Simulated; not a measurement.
Pb3+, configuration [Kr] 4d10 4f14 5s2 5p5 5d10 6s1 6d1 (not the ground configuration). Calculated with a radial shooting solver on a logarithmic mesh with Libxc functionals: Dirac Kohn-Sham, OLYP, spin-unpolarised, spherical densities, finite nucleus; open shells fill j = l - 1/2 first; Fermi nuclear charge, rms radius 5.5012 fm.

Spin-orbit splittings of the eigenvalues, e(l+1/2) - e(l-1/2), with zeta = 2 splitting/(2l+1) and mean radii in bohr:

shell,occ.,splitting (eV),zeta (eV),<r> j=l-1/2,<r> j=l+1/2
2p,6,2189,1459,0.05488,0.06379
3p,6,488.5,325.7,0.1644,0.1807
3d,10,104.1,41.65,0.1569,0.1618
4p,6,119.8,79.86,0.3851,0.4196
4d,10,22.40,8.961,0.4240,0.4351
4f,14,5.070,1.449,0.4492,0.4554
5p,5,22.90,15.27,0.9050,0.9920
5d,10,2.901,1.161,1.208,1.245
6d,1,0.3142,0.1257,3.529,3.604

Timing: the calculation behind this took 0.25 s (wall time) on one thread (processor not recorded).
